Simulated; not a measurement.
Consider the formal exchange of groups at a C–Si bond: `BN([SiH3])[SiH2]C` + `C1[SiH2]SS1` → `C[SiH]1CSS1` + `BN([SiH3])[SiH3]`.

Computed with an electronic-structure code on PBE0-D4/def2-TZVP structures; ΔE is electronic, products minus reactants. CCSD(T)/CBS adds triple-zeta CCSD(T) − MP2 to the extrapolated MP2 energy (def2 sets, frozen cores). DFT in def2-TZVPP. One conformer a species, not always the lowest. Close contacts that the SMILES don't draw, and that count in the energies: S···Si 2.66 Å in `C1[SiH2]SS1`; S···Si 2.68 Å in `C[SiH]1CSS1`.

`BN([SiH3])[SiH2]C`:

```xyz
15

B    -0.075   -1.826   -0.384
N    -0.318   -0.448   -0.534
Si   -1.854    0.174   -1.094
Si    0.982    0.668   -0.125
C     1.276    0.718    1.711
H     1.005   -2.192   -0.001
H    -0.931   -2.627   -0.631
H    -1.691    0.846   -2.410
H    -2.812   -0.950   -1.212
H    -2.365    1.180   -0.126
H     2.216    0.264   -0.847
H     0.553    2.007   -0.619
H     0.372    1.030    2.240
H     1.567   -0.268    2.079
H     2.075    1.423    1.953
```

`C1[SiH2]SS1`:

```xyz
8

C    -0.350   -0.654   -0.664
Si   -0.107    0.787    0.511
S     1.992    0.364    0.559
S     1.151   -1.488   -0.035
H    -1.230   -1.276   -0.500
H    -0.242   -0.411   -1.723
H    -0.438    2.158    0.043
H    -0.776    0.520    1.809
```

`C[SiH]1CSS1`:

```xyz
11

C     1.158    0.746    0.874
Si   -0.160    0.558   -0.422
C    -1.246   -0.949   -0.134
S    -0.193   -2.014   -1.178
S     0.545   -0.340   -2.244
H     1.895    1.491    0.565
H     1.672   -0.205    1.029
H     0.722    1.071    1.823
H    -0.858    1.851   -0.653
H    -2.253   -0.877   -0.548
H    -1.282   -1.331    0.887
```

`BN([SiH3])[SiH3]`:

Cartesian coordinates in Å:
```
B -0.924 -1.110 -0.832
N -0.155 -0.151 -0.144
Si -0.294 1.566 -0.461
Si 0.969 -0.743 1.068
H -1.710 -0.772 -1.671
H -0.780 -2.273 -0.565
H 1.022 2.107 -0.892
H -1.306 1.771 -1.523
H -0.699 2.277 0.780
H 1.973 -1.642 0.450
H 0.245 -1.468 2.139
H 1.659 0.439 1.651
```

```csv
level,ΔE (kcal/mol),difference from CCSD(T)/CBS
PBE-D4,-0.6,0.1
ωB97X-V,-0.8,-0.1
ωB97M-V,-0.7,0.0
PBE,-0.5,0.2
HF/def2-TZVPP,-0.9,-0.2
MP2/def2-TZVPP,-1.0,-0.3
CCSD/def2-TZVPP,-0.8,-0.1
CCSD(T)/def2-TZVPP,-0.7,0.0
MP2/CBS(def2),-1.0,-0.3
CCSD/CBS(def2),-0.7,0.0
CCSD(T)/CBS,-0.7,0
```

Largest T1 diagnostic among the species: 0.013.

CCSD(T)/CBS has its own doubt, a few kJ/mol and more with outer-core shells, so smaller differences from it don't rank the levels.

Wall-clock times of runs on species here (8 to 15 atoms): PBE-D4/def2-TZVPP single point (4 runs), 3.4 to 3.8 s each on 2 to 4 threads, plus one NVIDIA H100 GPU for one of the runs; wB97X-V/def2-TZVPP single point (4 runs), 4.1 to 13 s each on 2 to 4 threads, plus one NVIDIA H100 GPU for one of the runs; PBE0-D4/def2-TZVP relaxation (4 runs), 17 to 64 s each on 2 to 4 threads, plus one NVIDIA H100 GPU for one of the runs; PBE0-D4/def2-TZVP vibrational analysis (3 runs), 90 s to 3.5 min each on 2 to 4 threads, plus one NVIDIA H100 GPU for one of the runs. They ran on various AMD EPYC and Arm Neoverse processors. The hosts and some GPUs were shared, so the times are rough. The program was a development build.
